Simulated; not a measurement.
An input meant for `C[SiH](C)O[SiH](C)O[Si](C)(C)C` (charge 0, singlet).

```yaml
crystal:
  periodic: [false, false, false]
  atoms:
    - {symbol: C, position_ang: [1.531114, 0.015499, -1.555106]}
    - {symbol: Si, position_ang: [1.353094, 0.203072, -0.228534]}
    - {symbol: C, position_ang: [2.387647, 0.051919, 0.175418]}
    - {symbol: O, position_ang: [0.844597, -0.439262, 0.251319]}
    - {symbol: Si, position_ang: [0.091333, -0.592043, 0.973049]}
    - {symbol: C, position_ang: [0.542725, 0.030192, 2.184296]}
    - {symbol: O, position_ang: [-0.919186, -0.099973, 0.828076]}
    - {symbol: Si, position_ang: [-1.330603, 0.009729, -0.156056]}
    - {symbol: C, position_ang: [-2.408963, 0.042537, 0.175762]}
    - {symbol: C, position_ang: [-1.128210, -0.864327, -0.815932]}
    - {symbol: C, position_ang: [-1.028731, 0.974166, -0.730391]}
    - {symbol: H, position_ang: [1.721573, 0.418716, -1.660799]}
    - {symbol: H, position_ang: [0.819736, 0.108811, -1.570748]}
    - {symbol: H, position_ang: [1.487903, -0.607756, -1.467965]}
    - {symbol: H, position_ang: [1.087685, 1.044444, -0.057852]}
    - {symbol: H, position_ang: [2.811326, 0.157357, 0.964294]}
    - {symbol: H, position_ang: [2.823285, 0.524633, -0.132880]}
    - {symbol: H, position_ang: [2.586333, -0.673870, 0.082499]}
    - {symbol: H, position_ang: [-0.035784, -1.610357, 1.317108]}
    - {symbol: H, position_ang: [0.559173, 0.782456, 2.024603]}
    - {symbol: H, position_ang: [0.040736, -0.006983, 2.768266]}
    - {symbol: H, position_ang: [1.212998, -0.225107, 2.077008]}
    - {symbol: H, position_ang: [-3.015849, -0.603681, 0.480600]}
    - {symbol: H, position_ang: [-2.808670, 0.145242, -0.402409]}
    - {symbol: H, position_ang: [-2.517520, 0.632418, 0.595563]}
    - {symbol: H, position_ang: [-1.529603, -1.674042, -0.534882]}
    - {symbol: H, position_ang: [-0.563125, -0.907157, -1.113606]}
    - {symbol: H, position_ang: [-1.456660, -0.807813, -1.387631]}
    - {symbol: H, position_ang: [-1.617753, 1.272689, -1.365297]}
    - {symbol: H, position_ang: [-1.113797, 1.484954, -0.214229]}
    - {symbol: H, position_ang: [-0.391221, 0.965683, -0.936345]}
basis:
  gaussian: {orbitals: 6-31G, fitting: {mean_field: def2-universal-jkfit}}
hamiltonian: {xc: {name: BLYP}, dispersion: d3bj}
accuracy: high
scf: {lower_state_search: off}
```

```sh
$ dft run in.yaml --threads 4 --pin off --events-out ev --progress --plain --max-ram 6963MiB
```

Shortened log:

```
Functional definition: BLYP
1348 factors; integrals over basis functions are off by at most 9.2e-3 eV
mean field evaluation 1: about -33814.9656 eV, gradient 2.3e2 eV
mean field evaluation 2: about -33332.4734 eV, gradient 5.0e2 eV
mean field evaluation 4: about -33926.3404 eV, gradient 3.9e1 eV
mean field evaluation 8: about -33929.1064 eV, gradient 1.4e-1 eV
mean field evaluation 16: about -33929.0739 eV, gradient 6.7e-5 eV
mean field -33929.07387433 eV, -1246.8704669293 hartree, gradient 4.7e-8 eV, S^2 0.000000; 0 other end points of the search recorded, 0 dependent functions left out
reference -33929.07394489 eV, -1246.8704695223 hartree; 57, 57 occupied and 94, 94 virtual orbitals, 1348 factors
Total energy: -33932.57971108 eV, -1246.9993040536 hartree
Checks for a lower state left out: stability, starts, cluster_reference, orbital_swaps, neighbouring_geometries, increment
```

In this input the geometry is squeezed to about two thirds of its size. The run converged. The result belongs to that input, not to the species as meant.

Run time: the calculation behind this (31 atoms in its input) took 6.5 s on 4 threads of Arm Neoverse V1. The host was shared, and the program was a development build.
